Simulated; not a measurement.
The same path of C2H6OSSi (11 atoms, charge 0, multiplicity 1) was run 3 times with different band settings. Lost on the way: C2–Si4, Si4–H9. Made: C2–H9.

All numbers below come from RKS B3LYP/def2-SVP.

Relaxed end points:

```xyz
11
Properties=species:S:1:pos:R:3
C 0.240 0.358 1.850
C 0.469 0.301 0.527
O 1.376 1.132 -0.064
Si -0.362 -0.982 -0.581
S -0.620 -0.048 -2.531
H -0.473 -0.322 2.321
H 0.767 1.076 2.486
H 1.250 1.103 -1.027
H -1.639 -1.453 0.019
H 0.528 -2.137 -0.885
H -1.470 0.914 -2.095
```

```xyz
11
Properties=species:S:1:pos:R:3
C 0.280 0.732 2.557
C 0.177 0.512 1.242
O 1.031 1.030 0.328
Si -0.917 -2.221 -2.696
S -0.304 -0.151 -2.624
H -0.443 0.285 3.240
H 1.079 1.355 2.965
H 0.771 0.735 -0.557
H -0.628 -0.116 0.836
H 0.551 -2.644 -2.628
H -1.532 0.425 -2.642
```

Common settings: movable images 9; climbing image yes; spring 5.0 eV/Å²; optimiser quadratic models (default); start path through a guess of the saddle point; end points relaxed.

| run | force threshold | iteration limit |
| --- | --- | --- |
| 1 | 0.05 eV/Å | 48 |
| 2 | 0.5 eV/Å | 51 |
| 3 | 0.5 eV/Å | 60 |

(1) What does each run give, and how far can it be trusted?

## Answers

(1) Run 1: converged after 18 iterations, highest image 2.657 eV above the first end. Neighbouring images differ by up to 2.1 eV, so the band resolves the path poorly. A vibrational analysis at the climbing image gives one clearly imaginary mode, 1062i cm⁻¹: a first-order saddle point.
Run 2: converged after 8 iterations, highest image 2.660 eV above the first end. The threshold of 0.5 eV/Å is loose, so the images may lie well off the minimum-energy path. Neighbouring images differ by up to 1.9 eV, so the band resolves the path poorly. Another band between the same ends (9 images) ends at a top of the same energy, where a vibrational analysis finds 1 clearly imaginary mode.
Run 3: converged after 8 iterations, highest image 2.660 eV above the first end. The threshold of 0.5 eV/Å is loose, so the images may lie well off the minimum-energy path. Neighbouring images differ by up to 1.9 eV, so the band resolves the path poorly. Another band between the same ends (9 images) ends at a top of the same energy, where a vibrational analysis finds 1 clearly imaginary mode.
The orbitals stay closed-shell, which can raise the energy where a bond breaks towards radicals; this wasn't checked here.

Wall time of the runs: B3LYP/def2-SVP relaxation (2 runs, 11 atoms), 33 to 82 s each; B3LYP/def2-SVP vibrational analysis, 1.7 min; B3LYP/def2-SVP path search (3 runs, 11 atoms), 3 to 6.4 min each. They ran on 2 threads of Arm Neoverse V2. Launch command: `dft run input.yaml --threads 2 --pin off --max-ram 3072MiB --backend cpu --events-out ev --progress --plain --runs-dir out`. The times give a sense of scale, and aren't a controlled comparison. The hosts were shared, so the times are rough. The program was a development build.
